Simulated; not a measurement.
Values are calculated unless marked as measured or tabulated.
Db+, 104 electrons, occupied as [Rn] 5f14 6d2 7s2 (the NIST ground configuration). Code: a radial shooting solver on a logarithmic mesh with Libxc functionals. Model: Dirac Kohn-Sham, B86b exchange with PBE correlation, spin-unpolarised, spherical densities, finite nucleus; open shells fill j = l - 1/2 first; Fermi nuclear charge, rms radius 5.96 fm (estimated from 0.836 A^(1/3) + 0.57 fm).

Normalised radial functions P(r) = r R(r) (large component), r in bohr:

```
   r/bohr * 6p3/2, o 5f5/2, + 7s1/2 (the largest magnitude, 1.14, reaches the edge; | marks zero, & curves that meet)
0.0004769                             &+
0.0006515                             &+
  0.00089                             &+
 0.001226                             &+
 0.001674                             &+
 0.002288                             &+
 0.003125                             &+
 0.004269                             o&
  0.00588                             o&
 0.008032                             o+*
  0.01097                             & *
  0.01499                            +o  *
  0.02048                            +o   *
   0.0282                           + o   *
  0.03853                            +|o *
  0.05264                             & o
  0.07191                         *   | + o
  0.09904                       *     | +     o
   0.1353                           * +            o
   0.1848                          +  |     *        o
   0.2525                           + |       *  o
    0.345                           *o|   +
   0.4751           o     *           |   +
    0.649  o                    *  +  |
   0.8867    o                +       |           *
    1.211            o             +  |                      *
    1.655                    o        |       +           *
    2.279                          o  |         *     +
    3.113                            o|  *           +
    4.253                             o*      +
    5.811                             &  +
    7.939                             &+
```

6p3/2: eigenvalue -40.260 eV, 4 radial nodes at r = 0.0528, 0.147, 0.330, 0.723 bohr, <r> = 1.49 bohr, 90 % of the charge inside 2.15 bohr. 5f5/2: eigenvalue -33.187 eV, 1 radial node at r = 0.335 bohr, <r> = 0.888 bohr, 90 % of the charge inside 1.38 bohr. 7s1/2: eigenvalue -13.211 eV, 6 radial nodes at r = 0.0118, 0.0507, 0.131, 0.284, 0.586, 1.32 bohr, <r> = 2.92 bohr, 90 % of the charge inside 4.22 bohr.

Cost: the calculation behind this took 0.21 s on one thread of Intel Xeon Platinum 8559C. The host was shared with other jobs, which can slow a run.
